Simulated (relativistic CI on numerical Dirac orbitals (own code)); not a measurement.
**Radial parameters of Fm23+**

Method of calculation: Dirac-Coulomb-Breit CI, separate exchange-only KLI orbitals for each configuration, QED by a radiative potential, unscaled Slater integrals (own radial code, finite nucleus).

Slater integrals F^k, G^k are unscaled and averaged over j, outside the closed core [Kr] 4d10 4f14; ζ comes from projecting the Hamiltonian with its Breit term on Σ l·s of the shell.

- 5s2.5p6.5d9: ζ(5d) = 54860 cm⁻¹; <r>(5d) = 0.6794, <r^2>(5d) = 0.5189 (bohr units).
- 5s2.5p6.5d8.5f: F^2(5d,5d) = 154060, F^4(5d,5d) = 106380, ζ(5d) = 55096, F^2(5d,5f) = 142110, F^4(5d,5f) = 96735, G^1(5d,5f) = 176130, G^3(5d,5f) = 112650, G^5(5d,5f) = 82116, ζ(5f) = 8280.5 cm⁻¹; <r>(5d) = 0.6788, <r^2>(5d) = 0.5179, <r>(5f) = 0.7575, <r^2>(5f) = 0.6504 (bohr units).
- 5s2.5p5.5d10: ζ(5p) = 562680 cm⁻¹; <r>(5p) = 0.6112, <r^2>(5p) = 0.4189 (bohr units).

(1) Give the Racah parameters of the d shell in 5s2.5p6.5d8.5f.

Averages of the first 10 configurations, taken without configuration mixing, which lowers the lowest level and can move excited configurations by several eV; other configurations of the list can lie among them:

```json
{"Configuration": "5s2.5p6.5d9", "Parity": "even", "States": "10", "Average energy above the lowest level (eV)": "8.2"}
{"Configuration": "5s2.5p6.5d8.5f", "Parity": "odd", "States": "630", "Average energy above the lowest level (eV)": "166.6"}
{"Configuration": "5s2.5p5.5d10", "Parity": "odd", "States": "6", "Average energy above the lowest level (eV)": "187.6"}
{"Configuration": "5s2.5p6.5d8.6s", "Parity": "even", "States": "90", "Average energy above the lowest level (eV)": "158.5"}
{"Configuration": "5s2.5p6.5d8.5g", "Parity": "even", "States": "810", "Average energy above the lowest level (eV)": "312.1"}
{"Configuration": "5s.5p6.5d10", "Parity": "even", "States": "2", "Average energy above the lowest level (eV)": "343.6"}
{"Configuration": "5s2.5p5.5d9.5f", "Parity": "even", "States": "840", "Average energy above the lowest level (eV)": "344.7"}
{"Configuration": "5s2.5p6.5d8.6p", "Parity": "odd", "States": "270", "Average energy above the lowest level (eV)": "219.5"}
{"Configuration": "5s2.5p6.5d7.5f.6s", "Parity": "odd", "States": "3360", "Average energy above the lowest level (eV)": "318.5"}
{"Configuration": "5s2.5p6.5d7.6s.6p", "Parity": "odd", "States": "1440", "Average energy above the lowest level (eV)": "371.6"}
```

## Answers

(1) B = F²/49 − 5F⁴/441 = 1938 cm⁻¹ and C = 35F⁴/441 = 8443 cm⁻¹.

Run time: the calculation behind this took 2.1 s of wall time on one thread of Intel Xeon 6975P-C (Granite Rapids). The host was shared, so the time is rough.
